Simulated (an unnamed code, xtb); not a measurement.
Isomers of C2HGeO in order of energy

4 gas-phase structures of C2HGeO, found in a search over its isomers (lower ones may exist). Each was relaxed with GFN2-xTB:

A. a doublet given by its coordinates
B. `C#[C][Ge]=[O]`, a doublet
C. `O=C=[C]=[GeH]`, a doublet
D. a doublet given by its coordinates

D (Å):

```yaml
atoms:
  - { symbol: C, position_ang: [-0.8839, 1.7924, -1.2689] }
  - { symbol: C, position_ang: [-1.2091, 1.0568, -0.2360] }
  - { symbol: Ge, position_ang: [0.3875, 1.5126, 0.7474] }
  - { symbol: O, position_ang: [-0.5355, 2.4703, -2.1641] }
  - { symbol: H, position_ang: [-2.0953, 0.4599, -0.1214] }
```

Close contacts (Å): C1–C2 1.31, C1–Ge3 2.40, C1–O4 1.18, C2–Ge3 1.93, C2–H5 1.07.

A (Å):

```yaml
atoms:
  - { symbol: C, position_ang: [-0.7006, 1.5800, -1.9808] }
  - { symbol: C, position_ang: [-0.8221, 1.4744, -0.7896] }
  - { symbol: Ge, position_ang: [-1.1332, 1.2350, 2.2171] }
  - { symbol: O, position_ang: [-0.9593, 1.3666, 0.4701] }
  - { symbol: H, position_ang: [-0.5870, 1.6681, -3.0158] }
```

Close contacts (Å): C1–C2 1.20, C2–O4 1.27, Ge3–O4 1.76, C1–H5 1.04.

**Question.** Make a reasoned guess at their ranking by r2SCAN-D4/def2-SVP single-point energy.

**Answer.** Calculated order at r2SCAN-D4/def2-SVP: D (0.0), C (89.5), A (154.5), B (194.0) kJ/mol.

Energies above the lowest of each column, in kJ/mol; the last columns are at B3LYP-D3(BJ)/def2-SVP geometries and were run for some of them only (a dash: not run or not comparable):

```tsv
structure	GFN2-xTB	HF/STO-3G	r2SCAN-D4/def2-SVP	B3LYP-D3(BJ)/def2-SVP	CCSD(T)/def2-SVP
D	0.0	3.9	0.0	0.0	0.0
C	62.7	16.1	89.5	103.1	120.3
A	9.1	61.2	154.5	–	–
B	70.6	0.0	194.0	–	–
```

CCSD(T)/def2-SVP puts D lowest of those it was run on; HF/STO-3G picks B. Some further structures that were screened fall inside this span and aren't listed. Frequencies (B3LYP-D3(BJ)/def2-SVP) were run for C, D alone. Open shells are spin-unrestricted, some with notable spin contamination.

Over these structures GFN2-xTB departs from r2SCAN-D4/def2-SVP by 60.5 kJ/mol on average once a common shift is removed. The r2SCAN-D4/def2-SVP energy: about 4.2 s on a shared host (unnamed code).

Hardware for the timed runs behind this: one thread of Arm Neoverse V1. The machines were shared, and the unnamed code was a development build.
